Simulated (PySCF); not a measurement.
Compound: C5H5As.
SMILES: `C#CC([AsH2])C#C`

The closed-shell SCF was solved with PySCF and density fitting under several settings on one GFN2-xTB geometry (grid level 2 and gas phase unless stated).

```tsv
settings	basis functions	SCF cycles	E (Eh)	HOMO (eV)	LUMO (eV)	dipole (D)
PBE0/pcSseg-1	151	12	-2428.4798	-7.20	-0.40	0.41
PBE0/def2-SVPD	178	12	-2428.3285	-7.18	-0.51	0.35
revPBE/pcSseg-1, damping 0.2 at the start, DIIS from the seventh cycle	151	24	-2428.7757	-6.05	-1.19	0.35
B97-D/aug-pcSseg-1, IEF-PCM cyclohexane	225	14	-2430.0007	-6.06	-1.34	0.42
```

Q: Estimate the rows for these settings: (1) HF/def2-SVPD, start guess vsap; (2) PBE0/6-31G*, start guess vsap; (3) WP04/ANO-RCC-VDZP.

A: 
```tsv
settings	basis functions	SCF cycles	E (Eh)	HOMO (eV)	LUMO (eV)	dipole (D)
HF/def2-SVPD, start guess vsap	178	13	-2425.8801	-9.57	2.35	0.37
PBE0/6-31G*, start guess vsap	112	13	-2428.4358	-6.92	-0.21	0.45
WP04/ANO-RCC-VDZP	122	13	-2430.2643	-8.13	-2.33	0.30
```

Q: Over all rows, what range does the HOMO–LUMO gap span?

A: From 4.72 eV (B97-D/aug-pcSseg-1, IEF-PCM cyclohexane) to 11.92 eV (HF/def2-SVPD, start guess vsap). The functional of the narrowest has no exact exchange, that of the widest 100 % exact exchange.

Q: And the dipole moment?

A: From 0.30 D (WP04/ANO-RCC-VDZP) to 0.45 D (PBE0/6-31G*, start guess vsap); the largest is 1.50 times the smallest, and the median is 0.37 D.

Q: Compare two rows with the functional PBE0: PBE0/6-31G*, start guess vsap and PBE0/pcSseg-1. Which energy is lower, and by how much?

A: PBE0/pcSseg-1 (151 functions) lies 0.0440 Eh or 28 kcal/mol below PBE0/6-31G*, start guess vsap (112 functions).

B97-D ran without the empirical dispersion term, which would shift the total energy alone. Cycle counts include a coarse-grid stage where the run had one. All basis functions are spherical, in the Pople sets too. WP04 was designed for NMR shieldings or shifts; total energies of different functionals aren't comparable. ANO-RCC sets were contracted for a scalar-relativistic Hamiltonian, but ran non-relativistically here. The structure is a single GFN2-xTB conformer; no vibrational corrections.

The values belong to the conformer `[CH:1]#[C:2][CH:3]([AsH2:4])[C:5]#[CH:6]`: H–As4–C3–C2 47°, H–As4–C3–C2 -43°.

Time and hardware: 7 timed runs behind this (inputs of 11 atoms) took 7 to 72 s of wall time each (median 30 s), on one thread of Intel Xeon Platinum 8488C (where recorded). For example: TDDFT HF/def2-SVPD, 7 s; PBE0/pcSseg-1 NMR shielding, 18 s; TDDFT PBE0/def2-SVPD, 21 s; revPBE/pcSseg-1 NMR shielding, 30 s; PBE0/6-31G* NMR shielding, 34 s; TDDFT B97-D/aug-pcSseg-1, 72 s. Each time covers all that its run computed. Some hosts were shared, so the times are rough.
